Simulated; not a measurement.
Neutral copernicium, 112 electrons, occupied as [Rn] 5f14 6d10 7s2 (a chosen configuration; the ground configuration is not known).

Calculated with a radial shooting solver on a logarithmic mesh with Libxc functionals: Dirac Kohn-Sham, PBEsol, spin-unpolarised, spherical densities, point nucleus.

Energy parts (eV):
| part | energy |
|---|---|
| total | -1292908.14 |
| kinetic | 1894011.18 |
| electron-nucleus | -3628377.43 |
| Hartree | 460384.98 |
| exchange-correlation | -18926.87 |

Orbitals (lengths in bohr, moments of r in powers of bohr):
| orbital | occ. | eigenvalue (eV) | <r^4> | small-component weight |
|---|---|---|---|---|
| 1s1/2 | 2 | -192902.1 | 6.077e-08 | 2.09e-01 |
| 2s1/2 | 2 | -39201.46 | 7.299e-06 | 5.16e-02 |
| 2p1/2 | 2 | -37951.35 | 3.864e-06 | 5.17e-02 |
| 2p3/2 | 4 | -27049.03 | 0.00001174 | 3.88e-02 |
| 3s1/2 | 2 | -10484.39 | 0.0002649 | 1.81e-02 |
| 3p1/2 | 2 | -9934.950 | 0.0002163 | 1.80e-02 |
| 3p3/2 | 4 | -7298.027 | 0.0004814 | 1.42e-02 |
| 3d3/2 | 4 | -6534.569 | 0.0002894 | 1.41e-02 |
| 3d5/2 | 6 | -6087.311 | 0.0003536 | 1.33e-02 |
| 4s1/2 | 2 | -2986.323 | 0.004995 | 7.03e-03 |
| 4p1/2 | 2 | -2729.377 | 0.004864 | 6.91e-03 |
| 4p3/2 | 4 | -1978.554 | 0.009673 | 5.43e-03 |
| 4d3/2 | 4 | -1607.705 | 0.009159 | 5.20e-03 |
| 4d5/2 | 6 | -1487.396 | 0.01079 | 4.90e-03 |
| 4f5/2 | 6 | -1000.550 | 0.008832 | 4.55e-03 |
| 4f7/2 | 8 | -965.1794 | 0.009529 | 4.42e-03 |
| 5s1/2 | 2 | -769.8657 | 0.07257 | 2.66e-03 |
| 5p1/2 | 2 | -657.6244 | 0.08014 | 2.54e-03 |
| 5p3/2 | 4 | -442.6790 | 0.1586 | 1.94e-03 |
| 5d3/2 | 4 | -287.5463 | 0.2106 | 1.69e-03 |
| 5d5/2 | 6 | -257.3856 | 0.2507 | 1.57e-03 |
| 6s1/2 | 2 | -136.2728 | 1.280 | 7.86e-04 |
| 6p1/2 | 2 | -96.6310 | 1.747 | 6.84e-04 |
| 5f5/2 | 6 | -74.8553 | 0.5560 | 1.14e-03 |
| 5f7/2 | 8 | -68.5451 | 0.6160 | 1.09e-03 |
| 6p3/2 | 4 | -52.3928 | 4.275 | 4.49e-04 |
| 6d3/2 | 4 | -10.1183 | 18.94 | 2.45e-04 |
| 7s1/2 | 2 | -9.5476 | 72.68 | 1.09e-04 |
| 6d5/2 | 6 | -6.9432 | 29.52 | 2.05e-04 |
| 7p1/2 | 0 | -2.6993 | 311.1 | 5.57e-05 |

The highest occupied level is 6d5/2 at -6.943 eV. The density falls to 0.001 e/bohr^3 at r = 4.29 bohr. Summed over all electrons, <r^2> = 78.33 bohr^2, which gives a Langevin (diamagnetic) susceptibility term of -62 x 10^-6 cm^3/mol.

The calculation behind this took 0.35 s of wall time on one thread (processor not recorded).
